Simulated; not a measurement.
Consider the ligand exchange at a B–C bond: `B[CH2][SnH2][Cl]` + CH₃SH → `BSC` + `[CH3][SnH2][Cl]`.

Program: an electronic-structure code. Geometries: PBE0-D4/def2-TZVP. ΔE: electronic, gas phase. CBS: MP2 limit from def2 TZ/QZ plus the TZ coupled-cluster correction, frozen cores. This one scheme is used for every species. DFT in def2-TZVPP. B3LYP here is the variant with VWN-RPA as its local correlation; programs differ in this. def2 core potentials past Kr. For Sn outer-core shells are correlated without core-valence functions, which leaves a few kJ/mol of doubt a bond. Each species was taken in one conformer, which may not be the lowest.

`B[CH2][SnH2][Cl]`:

```xyz
10

B     0.906    1.290   -0.056
C    -0.193    0.597   -0.842
Sn   -0.582   -1.013    0.581
Cl    0.415   -2.898   -0.364
H     2.042    0.917   -0.144
H     0.636    2.146    0.740
H     0.077    0.032   -1.735
H    -1.159    1.092   -0.945
H    -2.254   -1.325    0.640
H     0.112   -0.839    2.124
```

CH₃SH:

Z-matrix (Å, degrees):
```
C
S 1 1.806
H 1 1.089 2 111.5
H 1 1.089 2 111.5 3 -123.8
H 1 1.090 2 106.2 3 118.1
H 2 1.342 1 97.1 3 61.9
```

`BSC`:

```xyz
8

B    -0.450   -1.439   -0.491
S     0.454   -0.038   -1.021
C     0.377    1.142    0.347
H    -0.964   -1.473    0.586
H    -0.514   -2.341   -1.268
H    -0.095    2.061   -0.002
H     1.390    1.368    0.679
H    -0.197    0.721    1.170
```

`[CH3][SnH2][Cl]`:

```xyz
8

C     0.573    1.000    0.264
Sn   -0.379   -0.780   -0.404
Cl   -1.563   -1.597    1.444
H     1.230    0.764    1.101
H     1.160    1.438   -0.545
H    -0.184    1.713    0.589
H    -1.549   -0.517   -1.617
H     0.712   -2.020   -0.832
```

| level | ΔE (kJ/mol) | difference from CCSD(T)/CBS |
| --- | --- | --- |
| PBE-D4 | -84.6 | -7.0 |
| r2SCAN-D4 | -84.1 | -6.5 |
| PBE0-D4 | -81.6 | -4.0 |
| ωB97X-V | -80.4 | -2.8 |
| ωB97M-V | -78.6 | -1.0 |
| B2PLYP | -82.5 | -4.9 |
| r2SCAN | -84.5 | -6.9 |
| PBE0 | -82.9 | -5.3 |
| B3LYP | -83.3 | -5.7 |
| HF/def2-TZVPP | -77.0 | 0.6 |
| MP2/def2-TZVPP | -79.1 | -1.5 |
| CCSD(T)/def2-TZVPP | -78.8 | -1.2 |
| HF/def2-QZVPP | -76.2 | 1.4 |
| SCS-MP2/def2-QZVPP | -77.3 | 0.3 |
| MP2/CBS(def2) | -77.9 | -0.3 |
| CCSD/CBS(def2) | -75.9 | 1.7 |
| CCSD(T)/CBS | -77.6 | 0 |

Largest T1 diagnostic among the species: 0.014.

From PBE to PBE0 (25 % exact exchange), in def2-TZVPP and without D4, ΔE moves by +3.1 kJ/mol.

CCSD(T)/CBS has its own doubt, a few kJ/mol and more with outer-core shells, so smaller differences from it don't rank the levels.

Wall-clock times of runs on species here (6 to 10 atoms): PBE-D4/def2-TZVPP single point (4 runs), 0.4 to 2.6 s each on 2 to 4 threads; r2SCAN-D4/def2-TZVPP single point (4 runs), 0.65 to 5.5 s each on 2 to 4 threads; B97M-V/def2-TZVPP single point (3 runs), 0.9 to 5.5 s each on 2 to 4 threads; PBE0-D4/def2-TZVP relaxation (4 runs), 2.7 to 45 s each on 2 to 4 threads; CCSD(T)/def2-QZVPP single point, 14 s on 4 threads; PBE0-D4/def2-TZVP vibrational analysis (3 runs), 7.5 to 74 s each on 2 to 4 threads. They ran on Arm Neoverse V1 or Intel Xeon 6975P-C (where recorded). Some hosts were shared, so the times are rough. The program was a development build.
